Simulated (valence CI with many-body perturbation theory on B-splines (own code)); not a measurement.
The numbers below are computed, except where a source is named.
# Hyperfine factors and g values of Pa LXXVIII

Level of theory: valence CI with perturbative core correlation (CI+MBPT): four valence electrons over a frozen Dirac-Fock core [Ne], a basis of 11 s, 11 p, 10 d, 8 f, 5 g, 2 h functions for each j, with the one-electron correlation potential Σ1, the two-electron term Σ2, the three-electron term Σ3, Breit, model QED; selected CI, second order for the rest, scaled by the run's own slope (own B-spline code, finite nucleus).

No measured spectrum was set against this ion. As an estimate, large intervals hold to a few tenths of a per cent, small ones and those within an open d or f shell to about a per cent. Among the levels kept, up to 600 cm⁻¹ of a level comes from second order outside the variational space, and about a tenth of that is noise between levels of different J, which matters for small intervals.

A/g_I is the dipole constant over the nuclear g factor μ/I (μ in nuclear magnetons, uniformly magnetised nucleus), B/Q the quadrupole constant per barn. Both hold the static response of the core; the bare values leave it out. Large factors of s and p1/2 electrons are usually good to 5 to 10 %; those of open d and f shells near neutrality can be off by tens of per cent, and small factors of p3/2, d and f electrons come from cancelling terms and can be off by a factor of two or in sign, in half-filled shells by more. B is blank for J = 1/2, where it vanishes, and for nearly pure S terms. Energies count from the lowest level. Levels with J = 0 are left out.

Levels are named by their leading jj configuration (3d3/2^4 stands for four electrons in 3d with j = 3/2), which in mixed levels can hold well under half, so a name can repeat and another be missing. Letters in brackets count levels of one name in rising energy.

```csv
Level,E (eV),g,A/g_I (MHz),A/g_I bare,B/Q (MHz/b),B/Q bare
(3s^2 3p1/2 3p3/2) J=1,973.9,1.482,-934000,-914000,475000,470000
(3s^2 3p1/2 3p3/2) J=2,985.3,1.147,1830000,1800000,912000,902000
(3s 3p1/2^2 3p3/2) J=2,1214.2,1.488,4450000,4380000,908000,898000
(3s 3p1/2^2 3p3/2) J=1,1245.6,1.040,-3040000,-2980000,423000,419000
(3s^2 3p1/2 3d3/2) J=2,1260.0,0.749,1710000,1690000,198000,202000
(3s^2 3p1/2 3d3/2) J=1,1324.2,0.897,-1810000,-1770000,187000,187000
(3s^2 3p1/2 3d5/2) J=2,1497.6,1.272,-826000,-806000,146000,148000
(3s^2 3p1/2 3d5/2) J=3,1500.4,1.092,1070000,1060000,161000,164000
(3s 3p1/2^2 3d3/2) J=1,1506.4,0.458,-3900000,-3810000,84300,86300
(3s 3p1/2^2 3d3/2) J=2,1516.5,1.098,4360000,4290000,165000,169000
(3s 3p1/2^2 3d5/2) J=3,1738.0,1.324,2870000,2830000,156000,159000
(3s 3p1/2^2 3d5/2) J=2,1756.6,1.031,-2670000,-2610000,127000,130000
(3s^2 3p3/2^2) J=2,1969.4,1.308,456000,453000,37400,37000
(3s 3p1/2 3p3/2^2) J=2 [a],2173.0,1.517,2620000,2580000,104000,103000
(3s 3p1/2 3p3/2^2) J=3,2198.7,1.302,3930000,3870000,40100,39800
(3s 3p1/2 3p3/2^2) J=2 [b],2227.7,1.092,564000,562000,-17400,-17000
(3s 3p1/2 3p3/2^2) J=1 [a],2230.9,1.247,2510000,2470000,-610000,-604000
(3s 3p1/2 3p3/2^2) J=1 [b],2248.3,1.319,3490000,3430000,539000,533000
(3s^2 3p3/2 3d3/2) J=3,2283.0,1.063,479000,479000,1070000,1060000
(3s^2 3p3/2 3d3/2) J=1,2295.0,1.119,622000,620000,-483000,-479000
(3s^2 3p3/2 3d3/2) J=2,2296.4,1.049,-129000,-118000,-54500,-54000
(3s 3p1/2 3p3/2 3d3/2) J=2 [a],2443.5,1.107,1030000,1020000,-53700,-53100
(3s 3p1/2 3p3/2 3d3/2) J=1 [a],2453.1,1.097,1460000,1450000,-429000,-426000
(3s 3p1/2 3p3/2 3d3/2) J=3 [a],2460.7,1.108,2520000,2480000,370000,368000
(3s^2 3p3/2 3d5/2) J=4,2463.2,1.230,228000,230000,1150000,1140000
(3s^2 3p3/2 3d5/2) J=2,2477.2,1.206,139000,144000,-616000,-609000
(3p1/2^2 3p3/2^2) J=2,2477.7,1.230,1850000,1830000,-52300,-52900
(3s 3p1/2 3p3/2 3d3/2) J=4,2483.7,1.129,3080000,3040000,1000000,998000
(3s 3p1/2 3p3/2 3d3/2) J=2 [b],2500.4,0.904,2050000,2020000,-335000,-331000
(3s^2 3p3/2 3d5/2) J=3,2502.8,1.205,244000,246000,-76600,-72700
(3s 3p1/2 3p3/2 3d3/2) J=3 [b],2511.7,1.181,2380000,2340000,780000,774000
(3s^2 3p3/2 3d5/2) J=1,2517.5,1.068,-89300,-79900,153000,153000
(3s 3p1/2 3p3/2 3d3/2) J=1 [b],2517.9,1.558,6390000,6280000,333000,331000
(3s 3p1/2 3p3/2 3d3/2) J=3 [c],2522.0,0.988,683000,680000,799000,795000
```

**Question.** Take the isotope of mass number 231, with I = 3/2, μ = 1.99 μN and Q = -1.72 b. What is the hyperfine structure of (3s^2 3p1/2 3d3/2) J=2?

**Answer.** From the table A = 2270000 MHz, B = -341000 MHz. Shifts from the centre of gravity in MHz: F = 1/2: -1.05e+07, F = 3/2: -6810000, F = 5/2: -922000, F = 7/2: 6720000.

Run time: the calculation behind this took 66 s (wall time) on one thread of AMD EPYC 9R45 (Zen 5). The host was shared with other jobs, which can slow a run.
